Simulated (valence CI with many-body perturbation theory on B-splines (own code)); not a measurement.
Lv¹¹¹⁺: E2, M1, M2 decay

Level of theory: valence CI with perturbative core correlation (CI+MBPT): three valence electrons over a frozen Dirac-Fock core [He], radial functions for each j: 11 s, 11 p, 10 d, 8 f, 5 g, 2 h, with the one-electron correlation potential Σ1, the two-electron term Σ2, the three-electron term Σ3, Breit, model QED; selected CI, second order for the rest, scaled by the run's own slope (own B-spline code, finite nucleus).

The last digits are not significant, and no measured levels were compared; by estimate large intervals hold to a few tenths of a per cent, small ones and those within an open d or f shell to about a per cent. The start configuration was taken from a lighter ion of the sequence.

Lines 51 to 100 of 120 in falling wavelength, among levels below 54558 eV, chosen from the decays that carry over 1 % of a level's rate. Wavelengths and rates use the calculated energies. Electric multipoles are in the length gauge, E1 and E2 with the static RPA response of the core. Weak lines are less certain than strong ones. Lines between different terms over intervals too small for the method are left out, as are lines whose strength nearly cancels.

Levels are named by their leading jj configuration (3d3/2^4 stands for four electrons in 3d with j = 3/2), which in mixed levels can hold well under half, so a name can repeat and another be missing. Letters in brackets count levels of one name in rising energy.

```
λ vac (Å)                          Upper                       Lower  Type   A (s⁻¹)  Branch %
   0.3611         (2s 2p1/2 4f7/2) J=9/2      (2s 2p1/2 2p3/2) J=5/2    E2  1.04e+14       4.6
   0.3611     (2s 2p1/2 4f7/2) J=7/2 [b]      (2s 2p1/2 2p3/2) J=5/2    E2  2.38e+13       1.0
   0.3607             (2s^2 4f7/2) J=7/2          (2s^2 2p3/2) J=3/2    E2  1.04e+14       4.6
   0.3270         (2s 2p1/2 5p3/2) J=5/2      (2s 2p1/2 2p3/2) J=5/2    E2  2.59e+12       1.1
   0.3267             (2s^2 5p3/2) J=3/2          (2s^2 2p3/2) J=3/2    E2  4.59e+12       2.0
   0.3266          (2p1/2^2 5f5/2) J=5/2       (2p1/2^2 2p3/2) J=3/2    E2  1.70e+13       1.4
   0.3263     (2s 2p1/2 5f7/2) J=7/2 [a]  (2s 2p1/2 2p3/2) J=3/2 [b]    E2  1.93e+13       1.6
   0.3261         (2s 2p1/2 5f7/2) J=5/2      (2s 2p1/2 2p3/2) J=1/2    E2  4.61e+13       3.8
   0.3260     (2s 2p1/2 5f7/2) J=7/2 [b]  (2s 2p1/2 2p3/2) J=3/2 [b]    E2  3.84e+13       3.2
   0.3260         (2s 2p1/2 5f7/2) J=5/2  (2s 2p1/2 2p3/2) J=3/2 [b]    E2  1.48e+13       1.2
   0.3260          (2p1/2^2 5f7/2) J=7/2       (2p1/2^2 2p3/2) J=3/2    E2  7.07e+13       5.9
   0.3253     (2s 2p1/2 5f5/2) J=5/2 [a]  (2s 2p1/2 2p3/2) J=3/2 [a]    E2  1.28e+13       1.0
   0.3253         (2s 2p1/2 5f5/2) J=7/2      (2s 2p1/2 2p3/2) J=5/2    E2  1.41e+13       1.1
   0.3250             (2s^2 5f5/2) J=5/2          (2s^2 2p3/2) J=3/2    E2  1.80e+13       1.4
   0.3246     (2s 2p1/2 5f7/2) J=7/2 [a]  (2s 2p1/2 2p3/2) J=3/2 [a]    E2  5.23e+13       4.4
   0.3246         (2s 2p1/2 5f7/2) J=9/2      (2s 2p1/2 2p3/2) J=5/2    E2  7.28e+13       6.1
   0.3246     (2s 2p1/2 5f7/2) J=7/2 [b]      (2s 2p1/2 2p3/2) J=5/2    E2  1.66e+13       1.4
   0.3243     (2s 2p1/2 5f7/2) J=7/2 [b]  (2s 2p1/2 2p3/2) J=3/2 [a]    E2  1.60e+13       1.3
   0.3243             (2s^2 5f7/2) J=7/2          (2s^2 2p3/2) J=3/2    E2  7.18e+13       6.1
   0.3205     (2s 2p1/2 3p3/2) J=3/2 [a]          (2s 2p1/2^2) J=1/2    E2  9.11e+12       1.7
   0.3203         (2s 2p1/2 3p3/2) J=5/2          (2s 2p1/2^2) J=1/2    E2  2.22e+13       7.6
   0.3186             (2s^2 3p3/2) J=3/2          (2s^2 2p1/2) J=1/2    E2  2.98e+13       7.9
   0.3186             (2s^2 3p3/2) J=3/2          (2s^2 2p1/2) J=1/2    M1  6.34e+12       1.7
   0.3186         (2s 2p3/2 3p3/2) J=7/2      (2s 2p1/2 2p3/2) J=5/2    E2  1.05e+13       3.4
   0.3186         (2s 2p3/2 3p3/2) J=7/2      (2s 2p1/2 2p3/2) J=5/2    M1  6.68e+12       2.2
   0.3183     (2s 2p3/2 3p3/2) J=3/2 [a]      (2s 2p1/2 2p3/2) J=5/2    E2  2.16e+13       1.5
   0.3183         (2s 2p3/2 3p3/2) J=7/2  (2s 2p1/2 2p3/2) J=3/2 [a]    E2  1.75e+13       5.7
   0.3181     (2s 2p3/2 3p3/2) J=5/2 [a]      (2s 2p1/2 2p3/2) J=5/2    E2  1.75e+13       1.4
   0.3179     (2s 2p3/2 3p3/2) J=1/2 [b]  (2s 2p1/2 2p3/2) J=3/2 [b]    E2  2.55e+13       1.2
   0.3162     (2s 2p1/2 3d3/2) J=3/2 [a]          (2s^2 2p1/2) J=1/2    E2  8.06e+13       1.9
   0.3160  (2p1/2 2p3/2 3d3/2) J=5/2 [a]      (2s 2p1/2 2p3/2) J=1/2    E2  6.59e+13       2.1
   0.3159         (2s 2p1/2 3d3/2) J=5/2          (2s^2 2p1/2) J=1/2    E2  2.25e+14      10.7
   0.3159      (2p1/2 2p3/2 3d3/2) J=7/2  (2s 2p1/2 2p3/2) J=3/2 [b]    E2  1.60e+14       6.5
   0.3158          (2p1/2^2 3d3/2) J=3/2          (2s 2p1/2^2) J=1/2    E2  2.85e+14      11.6
   0.3153         (2s 2p3/2 3d3/2) J=7/2          (2s^2 2p3/2) J=3/2    E2  2.14e+14       1.7
   0.3146  (2p1/2 2p3/2 3d3/2) J=5/2 [a]      (2s 2p1/2 2p3/2) J=5/2    E2  1.05e+14       3.4
   0.3146      (2p1/2 2p3/2 3d3/2) J=7/2      (2s 2p1/2 2p3/2) J=5/2    E2  1.12e+14       4.5
   0.3144  (2p1/2 2p3/2 3d3/2) J=5/2 [a]  (2s 2p1/2 2p3/2) J=3/2 [a]    E2  9.81e+13       3.2
   0.3143  (2p1/2 2p3/2 3d3/2) J=3/2 [a]  (2s 2p1/2 2p3/2) J=3/2 [a]    E2  2.12e+14       3.2
   0.3143  (2p1/2 2p3/2 3d3/2) J=3/2 [b]      (2s 2p1/2 2p3/2) J=5/2    E2  2.45e+14       1.5
   0.3142  (2p1/2 2p3/2 3d3/2) J=1/2 [a]  (2s 2p1/2 2p3/2) J=3/2 [a]    E2  2.58e+14       4.3
   0.3142  (2p1/2 2p3/2 3d3/2) J=1/2 [b]      (2s 2p1/2 2p3/2) J=5/2    E2  2.78e+14       1.8
   0.3137     (2s 2p3/2 3d3/2) J=1/2 [b]          (2s^2 2p3/2) J=3/2    E2  2.05e+14       1.3
   0.3113         (2s 2p3/2 3d5/2) J=9/2      (2s 2p1/2 2p3/2) J=5/2    M2  3.05e+12      14.0
   0.3094     (2s 2p1/2 3d5/2) J=5/2 [b]          (2s^2 2p1/2) J=1/2    E2  2.99e+14       2.9
   0.3094          (2p1/2^2 3d5/2) J=5/2          (2s 2p1/2^2) J=1/2    E2  2.80e+14       2.7
   0.3093         (2s 2p1/2 3d5/2) J=3/2          (2s^2 2p1/2) J=1/2    E2  3.54e+14       3.4
   0.2605     (2s 2p1/2 4p3/2) J=3/2 [a]          (2s 2p1/2^2) J=1/2    E2  5.87e+12       1.0
   0.2603         (2s 2p1/2 4p3/2) J=5/2          (2s 2p1/2^2) J=1/2    E2  1.10e+13       3.9
   0.2591             (2s^2 4p3/2) J=3/2          (2s^2 2p1/2) J=1/2    E2  1.42e+13       4.6
```

The run behind this took 2.7 min of wall time on one thread of Intel Xeon Platinum 8259CL (Skylake/Cascade Lake). The host was shared, so the time is rough.
